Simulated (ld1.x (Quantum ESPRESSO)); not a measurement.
**Ba: TM pseudisation with LDA (PZ), scalar-relativistic reference atom.**

* Element: barium
* Generator: ld1.x (Quantum ESPRESSO) 7.5
* Type: norm-conserving Troullier–Martins (Kleinman–Bylander form)
* Functional: LDA (PZ)
* Relativity: scalar-relativistic
* Frozen core: [Kr] 4d10 5s2
* Valence charge: 8
* Reference configuration: 5p6 5d0 6s2 6p0
* Partial waves: 6s (bound): rc 3.00 bohr; 5d (bound, empty): rc 4.20 bohr; 5p (bound): rc 1.90 bohr
* Local potential: the p channel
* Core correction: none

All-electron outer shells of the reference configuration (LDA (PZ), scalar-relativistic, ld1.x):

```csv
shell,level (eV),outermost node (bohr),outermost maximum (bohr)
4d,-89.65,0.32,0.70
5s,-33.80,0.80,1.47
5p,-18.80,0.86,1.67
6s,-3.35,1.96,4.05
5d,-2.14,1.00,2.52
6p,-1.28,2.36,5.40
```

What the tests gave:

```json
{
 "Cutoffs needed": "35 Ry and 50 Ry (the cutoffs (Ry, on a coarse ladder) from which the occupation-weighted sum of valence levels, in a spherical-Bessel basis at the reference potential, stays within 10 and 1 mRy of its value at 400 Ry)",
 "Ghost test": "ghost state, extra bound levels that the all-electron valence spectrum of the same l lacks: s at -3.7 eV; a true bound ghost makes a file unfit for plane-wave use (spherical-Bessel basis up to 400 Ry, 20 bohr box)",
 "Configuration tests": "4 of 9 tests not solved or not reliable; not counted: 5p6 5d1 6s1 6p0 (solver errors, printed error -325 eV); 5p5 5d0 6s2 6p0 (solver errors, printed error -10.6 eV); 5p6 5d0 6s1 6p1 (solver errors, printed error -2.9 eV); 1 more"
}
```

Generation and tests took about 4.7 s on one core of a shared server CPU.
